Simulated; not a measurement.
Program: an electronic-structure code.

The input (input.yaml):

```yaml
crystal:
  periodic: [false, false, false]
  atoms:
    - { symbol: B, position_ang: [-0.901685, 0.809262, 0.581388] }
    - { symbol: O, position_ang: [0.227073, 0.074095, 0.689887] }
    - { symbol: C, position_ang: [0.788246, -0.597328, -0.397229] }
    - { symbol: F, position_ang: [0.367584, -1.89256, -0.391056] }
    - { symbol: H, position_ang: [-1.41793, 0.965168, -0.502701] }
    - { symbol: H, position_ang: [-1.333954, 1.295798, 1.59376] }
    - { symbol: H, position_ang: [0.478683, -0.131077, -1.350246] }
    - { symbol: H, position_ang: [1.884182, -0.580458, -0.279603] }
basis:
  gaussian: { orbitals: def2-SVP }
hamiltonian:
  xc: b3lyp
  dispersion: d4
neb:
  order_check: false
  images: 2
  f_tol: 0.05
  max_iterations: 8
  climbing: false
  final_atoms:
    - { symbol: B, position_ang: [-0.79512056, 0.83026985, 0.69611821] }
    - { symbol: O, position_ang: [-0.66612924, -0.1033374, -0.27252118] }
    - { symbol: C, position_ang: [0.57072927, -0.64049928, -0.63137092] }
    - { symbol: F, position_ang: [0.76103451, -1.81351832, 0.03342198] }
    - { symbol: H, position_ang: [0.19176483, 1.2843023, 1.23099253] }
    - { symbol: H, position_ang: [-1.9136585, 1.18079061, 0.96943841] }
    - { symbol: H, position_ang: [0.55194002, -0.84603362, -1.71428052] }
  initial_path: idpp
```

Command:

```bash
$ dft run input.yaml --threads 1 --pin off --max-ram 2048MiB --backend cpu --events-out ev --progress --plain --runs-dir out
```

Problem. Does this input run?

Solution. The program refused the input.

```
Error: invalid value for `neb.final_atoms`: lists 7 atoms but crystal.atoms has 8 — the final endpoint must contain the same atoms in the same order
```

Cost: the B3LYP-D4/def2-SVP path search behind this (8 atoms in its input) lasted 0.08 s of wall time on one thread of Intel Xeon at 2.5 GHz (Skylake/Cascade Lake). The host was shared, and the program was a development build.
